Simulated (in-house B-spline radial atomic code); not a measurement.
Ionisation energies along the 14-electron series, configuration [Ne] 3s2 3p2, as differences of self-consistent energies. Dirac energy differences include first-order Breit, QED and recoil terms. NIST's values go from ground level to ground level; the uncertainty of those that are theory runs from under 0.1 % in few-electron ions to several per cent in heavy many-electron ones. Computed with an all-electron radial atomic-structure program (B-spline basis): Dirac-Hartree-Fock, average of the configuration, finite nuclei.

| ion | configuration after | ionisation energy (eV) | IE/(q+1)² (eV) | Breit and QED recoil part (eV) | tabulated value (eV) | computed minus tabulated (eV) |
| --- | --- | --- | --- | --- | --- | --- |
| Pt64+ | [Ne] 3s2 3p1 | 7211.6 | 1.7069 | -9.3992 | 7512 | -300 |
| Au65+ | [Ne] 3s2 3p1 | 7436.2 | 1.7071 | -9.854 | 7760 | -324 |
| Hg66+ | [Ne] 3s2 3p1 | 7664.7 | 1.7074 | -10.325 | 8010 | -345 |
| Tl67+ | [Ne] 3s2 3p1 | 7897.2 | 1.7079 | -10.814 | 8260 | -363 |
| Pb68+ | [Ne] 3s2 3p1 | 8133.7 | 1.7084 | -11.32 | 8520 | -386 |
| Bi69+ | [Ne] 3s2 3p1 | 8374.2 | 1.709 | -11.844 | 8780 | -406 |
| Po70+ | [Ne] 3s2 3p1 | 8618.8 | 1.7097 | -12.387 | 9050 | -431 |
| At71+ | [Ne] 3s2 3p1 | 8867.6 | 1.7106 | -12.949 | 9330 | -462 |
| Rn72+ | [Ne] 3s2 3p1 | 9120.5 | 1.7115 | -13.531 | 9610 | -490 |
| Fr73+ | [Ne] 3s2 3p1 | 9377.5 | 1.7125 | -14.133 | 9890 | -512 |
| Ra74+ | [Ne] 3s2 3p1 | 9638.9 | 1.7136 | -14.757 | 10190 | -551 |
| Ac75+ | [Ne] 3s2 3p1 | 9904.6 | 1.7148 | -15.402 | 10480 | -575 |
| Th76+ | [Ne] 3s2 3p1 | 10174.6 | 1.7161 | -16.07 | 10790 | -615 |
| Pa77+ | [Ne] 3s2 3p1 | 10449.0 | 1.7175 | -16.761 | 11100 | -651 |
| U78+ | [Ne] 3s2 3p1 | 10727.9 | 1.7189 | -17.476 | 11410 | -682 |
| Np79+ | [Ne] 3s2 3p1 | 11011.3 | 1.7205 | -18.217 | 11730 | -719 |
| Pu80+ | [Ne] 3s2 3p1 | 11299.3 | 1.7222 | -18.982 | 12060 | -761 |
| Am81+ | [Ne] 3s2 3p1 | 11591.9 | 1.724 | -19.775 | 12400 | -808 |
| Cm82+ | [Ne] 3s2 3p1 | 11889.2 | 1.7258 | -20.595 | 12740 | -851 |

Where a p, d or f electron is removed, the computed value is a mean over both j, so part of the spin-orbit splitting enters the gap to the tabulated one, beside averaging over terms, missing correlation and the tabulated value's own uncertainty.

Timing: 38 timed runs behind this took 0.28 to 0.76 s of wall time each (median 0.42 s), on one thread (processor not recorded).
